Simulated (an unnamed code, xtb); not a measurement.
System: SiAsH₄, net charge 0, doublet state. SMILES: [SiH2][AsH2]

Atoms: Si1, As2, H3, H4, H5, H6. Bonds: Si1-As2, Si1-H3, Si1-H4, As2-H5, As2-H6.

Optimised bond lengths (Å) and angles (degrees) at several levels: GFN1-xTB with xtb; HF/def2-TZVP with the unnamed code; SVWN5/def2-TZVP with the unnamed code; B3LYP-D3(BJ)/def2-TZVP with the unnamed code; PBE0/def2-TZVP with the unnamed code; wB97X-V/def2-TZVP with the unnamed code; MP2/def2-TZVP with the unnamed code.

```tsv
coordinate	GFN1-xTB	HF/def2-TZVP	SVWN5/def2-TZVP	B3LYP-D3(BJ)/def2-TZVP	PBE0/def2-TZVP	wB97X-V/def2-TZVP	MP2/def2-TZVP
Si1-As2	2.308	2.378	2.334	2.375	2.356	2.350	2.363
Si1-H3	1.476	1.479	1.504	1.490	1.492	1.490	1.483
As2-H5	1.494	1.510	1.529	1.524	1.521	1.516	1.518
As2-Si1-H3	109.3	109.3	108.1	108.5	109.0	109.1	109.3
H3-Si1-H4	97.1	109.0	107.8	107.9	108.3	108.5	108.9
Si1-As2-H5	92.8	95.7	93.8	94.3	93.9	94.4	93.7
H5-As2-H6	91.4	95.0	92.4	93.1	93.1	93.6	93.3
```
